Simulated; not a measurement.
Isomers of C$_{10}$H$_{20}$MnN$_{2}$O$_{4}$²⁺ (quartet), relaxed with r2SCAN-D4/def2-SVP; total energies from the program at PBE0-D4/def2-TZVP.

```tsv
isomer	description	energy (Eh)
A	trans-[Mn(NH3)2(acac)2]2+ (C10H20MnN2O4²⁺)	-1953.31808
B	cis-[Mn(NH3)2(acac)2]2+ (C10H20MnN2O4²⁺)	-1953.32064
```

Single mean-field runs in def2-TZVP are fitted with def2-universal-jkfit.

Task: Work out the relative energies (1 Eh = 2625.5 kJ/mol) and the Boltzmann populations at 500 K from electronic energies alone (R = 8.314 J/mol/K).

Result: ΔE: A 6.7, B 0.0 kJ/mol. RT = 4.16 kJ/mol. Factors exp(−ΔE/RT): A 0.2, B 1; sum 1.200. Populations: A 16.7 %, B 83.3 %. Zero-point energy, vibrational entropy and symmetry numbers are left out and can shift these; an error of 4 kJ/mol changes a ratio by a factor of 2.6. Over the other density-functional and correlated levels in def2 sets, the gap between B and A ranges from -162 to 15 kJ/mol.

Cost: of two timed runs behind this (PBE0-D4/def2-TZVP single point; inputs of 37 atoms), the shorter took 10 s of wall time and the longer 13 s, on one NVIDIA H100 GPU, with 2 threads of AMD EPYC 7R13. The hosts and some GPUs were shared with other jobs. The program was a development build.
